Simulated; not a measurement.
trans-MnBr2(acac)2 (C10H14Br2MnO4). Total charge 0; quartet. Geometry PBE-D4/def2-SVP.

```xyz
31

Mn    0.003   -0.001    0.000
Br   -2.333    0.102    0.575
Br    2.342   -0.108   -0.575
O    -0.458   -0.612   -1.752
C    -0.612   -1.823   -2.147
C    -0.977   -1.963   -3.601
C    -0.463   -2.958   -1.325
C    -0.121   -2.880    0.041
C     0.030   -4.126    0.873
O     0.087   -1.787    0.678
H    -1.089   -3.018   -3.908
H    -1.924   -1.418   -3.792
H    -0.196   -1.475   -4.219
H    -0.620   -3.949   -1.768
H    -0.163   -5.046    0.293
H    -0.668   -4.076    1.733
H     1.056   -4.159    1.293
O     0.460    0.613    1.752
C     0.611    1.825    2.148
C     0.974    1.966    3.603
C     0.460    2.959    1.325
C     0.121    2.880   -0.040
C    -0.028    4.124   -0.876
O    -0.084    1.785   -0.677
H     1.106    3.021    3.903
H     0.180    1.500    4.222
H     1.908    1.402    3.800
H     0.613    3.951    1.769
H     0.153    5.046   -0.294
H    -1.049    4.151   -1.309
H     0.681    4.076   -1.727
```

The 6-31G sets use Cartesian d functions. B3LYP takes the VWN-RPA correlation. Single mean-field runs in def2-TZVP are fitted with def2-universal-jkfit. At B3LYP-D4/6-31G, PBE0-D4/def2-TZVP, BHLYP-D4/def2-TZVP the charge 0 quartet is spin-contaminated (final ⟨S²⟩ up to 4.05, 3.75 for a pure state).

Problem. Estimate the α-spin orbital energies around the gap (eV) with PBE-D4/def2-SVP, r2SCAN-D4/def2-TZVP, B3LYP-D4/6-31G, PBE0-D4/def2-TZVP, BHLYP-D4/def2-TZVP.

Solution. 
| orbital | PBE-D4/def2-SVP | r2SCAN-D4/def2-TZVP | B3LYP-D4/6-31G | PBE0-D4/def2-TZVP | BHLYP-D4/def2-TZVP |
| --- | --- | --- | --- | --- | --- |
| HOMO−13 | -8.65 | -9.25 | -10.22 | -10.47 | -12.11 |
| HOMO−12 | -7.68 | -8.58 | -9.99 | -10.33 | -11.93 |
| HOMO−11 | -7.68 | -8.21 | -9.54 | -9.92 | -11.74 |
| HOMO−10 | -7.51 | -8.17 | -9.13 | -9.51 | -10.97 |
| HOMO−9 | -7.26 | -8.03 | -8.94 | -9.26 | -10.93 |
| HOMO−8 | -6.99 | -7.61 | -8.81 | -9.24 | -10.70 |
| HOMO−7 | -6.72 | -7.38 | -7.97 | -8.21 | -9.55 |
| HOMO−6 | -6.66 | -7.11 | -7.91 | -8.14 | -8.92 |
| HOMO−5 | -5.98 | -6.44 | -7.08 | -7.37 | -8.50 |
| HOMO−4 | -5.96 | -6.44 | -7.00 | -7.36 | -8.46 |
| HOMO−3 | -5.77 | -6.23 | -6.99 | -7.26 | -8.40 |
| HOMO−2 | -5.71 | -6.18 | -6.79 | -7.15 | -8.29 |
| HOMO−1 | -5.66 | -6.16 | -6.75 | -7.03 | -8.07 |
| HOMO | -5.64 | -6.13 | -6.71 | -6.92 | -7.68 |
| LUMO | -3.83 | -4.22 | -3.94 | -3.85 | -3.71 |
| LUMO+1 | -3.54 | -3.85 | -3.43 | -3.24 | -2.24 |
| LUMO+2 | -2.48 | -2.52 | -1.96 | -1.81 | -0.78 |
| LUMO+3 | -2.43 | -2.51 | -1.96 | -1.78 | -0.71 |
| LUMO+4 | 0.42 | 0.76 | 1.41 | 0.80 | 1.36 |
| LUMO+5 | 0.66 | 0.80 | 1.44 | 1.26 | 1.86 |
| β HOMO | -5.62 | -6.06 | -6.69 | -6.97 | -8.01 |
| β LUMO | -4.20 | -4.07 | -3.36 | -3.08 | -1.70 |

Wall times with 31 atoms in the input: B3LYP-D4/6-31G single point, 13 s; PBE-D4/def2-SVP single point, 14 s; BHLYP-D4/def2-TZVP single point, 22 s; PBE0-D4/def2-TZVP single point, 22 s; r2SCAN-D4/def2-TZVP single point, 28 s. They ran on one NVIDIA H100 GPU, with 2 threads of AMD EPYC 7R13. Launch command: `dft run in.yaml --threads 2 --pin off --events-out ev --progress --plain --max-ram 32768MiB --backend cuda --devices 0, --max-vram 18GiB`. Each time covers all that its run computed. The hosts and some GPUs were shared, and the program was a development build.
